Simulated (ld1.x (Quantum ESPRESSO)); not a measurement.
Pseudopotential generation for cerium: RRKJ, PW91, fully relativistic.

ld1.x (Quantum ESPRESSO) 7.5 was run on this input:

```
&input
   title='Ce', zed=58., rel=2, dft='PW91', iswitch=3,
   config='[Xe] 4f1 5d1 6s2 6p0', rel_dist='average',
   nld=7, rlderiv=3.15, eminld=-5.0, emaxld=5.0, deld=0.02
 /
 &inputp
   pseudotype=2, tm=.false., lloc=1,
   nlcc=.true., new_core_ps=.true., rcore=1.20,
   file_pseudopw='Ce.UPF', file_wfcaegen='ae.wfc', file_wfcncgen='nc.wfc', file_beta='beta', file_chi='chi'
 /
4
5S  1  0   2.00   0.00  1.65  1.65  0.0
5D  3  2   1.00   0.00  2.90  2.90  0.0
4F  4  3   1.00   0.00  1.75  1.75  0.0
5P  2  1   6.00   0.00  2.05  2.05  0.0
 &test
   configts(1)='4f1 5s2 5p6 5d1 6s2 6p0'
 /
```

Command:

```bash
ld1.x < Ce.in > Ce.out
```

Resulting log (shortened: banner, matrices, multipoles, cross overlaps and the repeated all-electron block are left out):

```
[... start of the log left out ...]

     --------------------- Generating NC pseudopotential ---------------------

      Generating local pot.: lloc=1, j= 0.50, matching radius rcloc =   2.0500

      Generating local pot.: lloc=1, j= 1.50, matching radius rcloc =   2.0500

      Computing core charge for nlcc:

       r > 1.21 : true rho core
      Core charge pseudized with two Bessel functions
      Integrated core pseudo-charge :  18.78

     Fully relativistic calculation: |psi|^2

     Wfc 5S LC norm =  0.99978949 SC norm =  0.00021045 missing  0.00000006

     Wfc 5D LC norm =  0.99993862 SC norm =  0.00006133 missing  0.00000005

     Wfc 5D LC norm =  0.99994141 SC norm =  0.00005489 missing  0.00000371

     Wfc 4F LC norm =  0.99965767 SC norm =  0.00034233 missing  0.00000000

     Wfc 4F LC norm =  0.99966286 SC norm =  0.00033689 missing  0.00000025
     Message from routine compute phi:
     negative determinant

      ld=  -0.636626 f2ae -1.170125 faenor  0.624297
           0        1256        1255   100.94309976776991

 %%%%%%%%%%%%%%%%%%%%%%%%%%%%%%%%%%%%%%%%%%%%%%%%%%%%%%%%%%%%%%%%%%%%%%%%%%%%%%
     Error in routine compute_chi (1):
     n is too large
 %%%%%%%%%%%%%%%%%%%%%%%%%%%%%%%%%%%%%%%%%%%%%%%%%%%%%%%%%%%%%%%%%%%%%%%%%%%%%%

     stopping ...
```

The run stopped because the Bessel-function wave could not be built (negative determinant in compute_phi), and the routine for χ then failed on it.

The run took about 0.23 s on one core of a shared server CPU.
